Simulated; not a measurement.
Gas-phase electronic energies from the program, PBE0-D4/def2-TZVP geometries. CCSD(T)/CBS adds triple-zeta CCSD(T) − MP2 to the extrapolated MP2 energy (def2 sets, frozen cores). DFT in def2-TZVPP. B3LYP here is the variant with VWN-RPA as its local correlation; programs differ in this. Elements past krypton have def2 core potentials. For In outer-core shells are correlated without core-valence functions, which leaves a few kJ/mol of doubt a bond. One conformer a species, not always the lowest.

`[NH2][In]([OH])[O][SiH3]` + `CN(C)[SiH2]S` → `C[N](C)[In]([OH])[O][SiH3]` + `N[SiH2]S`  (redistribution)

```
             level  ΔE (kJ/mol)  difference from CCSD(T)/CBS
           PBE0-D4         15.7                          3.9
          B3LYP-D4         14.6                          2.8
           ωB97M-V         15.5                          3.7
     HF/def2-TZVPP         11.1                         -0.7
    MP2/def2-TZVPP         13.8                          2.0
   CCSD/def2-TZVPP         12.8                          1.0
     HF/def2-QZVPP         10.7                         -1.1
SCS-MP2/def2-QZVPP         12.2                          0.4
      HF/CBS(def2)         10.6                         -1.2
    CCSD/CBS(def2)         11.0                         -0.8
       CCSD(T)/CBS         11.8                            0
```

Largest T1 diagnostic among the species: 0.016.

CCSD(T)/CBS has its own doubt, a few kJ/mol and more with outer-core shells, so smaller differences from it don't rank the levels.

Wall times of runs on species here (8 to 17 atoms): PBE0-D4/def2-TZVPP single point (4 runs), 2.8 to 4 s each on 2 to 4 threads, plus one NVIDIA H100 GPU for one of the runs; CCSD(T)/def2-TZVPP single point (4 runs), 23 s to 14 min each on 2 to 4 threads, plus one NVIDIA H100 GPU for one of the runs. They ran on various AMD EPYC and Arm Neoverse processors. The hosts and some GPUs were shared with other jobs. The program was a development build.
